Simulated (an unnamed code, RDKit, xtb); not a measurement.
System: C$_{5}$H$_{6}$S, charge 0, multiplicity 1. SMILES: Cc1cccs1

Atoms: C1, C2, C3, C4, C5, S6, H7, H8, H9, H10, H11, H12. Bonds: C1-C2, C1-H7, C1-H8, C1-H9, C2-C3, C2-S6, C3-C4, C3-H10, C4-C5, C4-H11, C5-S6, C5-H12.

Optimised bond lengths (Å) and angles (degrees) at several levels: MMFF94 with RDKit; UFF with RDKit; GFN2-xTB with xtb; HF/def2-TZVP with the unnamed code; PBE/def2-TZVP with the unnamed code; r2SCAN/def2-TZVP with the unnamed code; wB97X-V/def2-TZVP with the unnamed code.

```
coordinate  MMFF94    UFF  GFN2-xTB  HF/def2-TZVP  PBE/def2-TZVP  r2SCAN/def2-TZVP  wB97X-V/def2-TZVP
----------  ------  -----  --------  ------------  -------------  ----------------  -----------------
C1-C2        1.490  1.492     1.487         1.499          1.496             1.492              1.499
C1-H7        1.095  1.110     1.090         1.084          1.101             1.094              1.094
C1-H8        1.095  1.110     1.087         1.082          1.098             1.091              1.092
C2-C3        1.380  1.389     1.358         1.345          1.377             1.370              1.363
C2-S6        1.712  1.680     1.737         1.725          1.735             1.726              1.720
C3-C4        1.425  1.400     1.415         1.433          1.424             1.419              1.428
C3-H10       1.083  1.082     1.076         1.073          1.091             1.084              1.084
C4-C5        1.377  1.389     1.354         1.341          1.373             1.366              1.360
C2-C1-H7     110.8  109.5     110.7         111.4          112.1             111.9              111.6
C2-C1-H8     110.9  110.6     110.0         109.8          109.7             109.6              109.6
H7-C1-H8     107.8  109.0     108.8         108.2          107.8             108.0              108.1
H7-C1-H9     108.7  109.2     107.8         107.8          107.3             107.4              107.8
C1-C2-C3     128.5  126.2     128.7         128.1          128.5             128.5              128.1
```
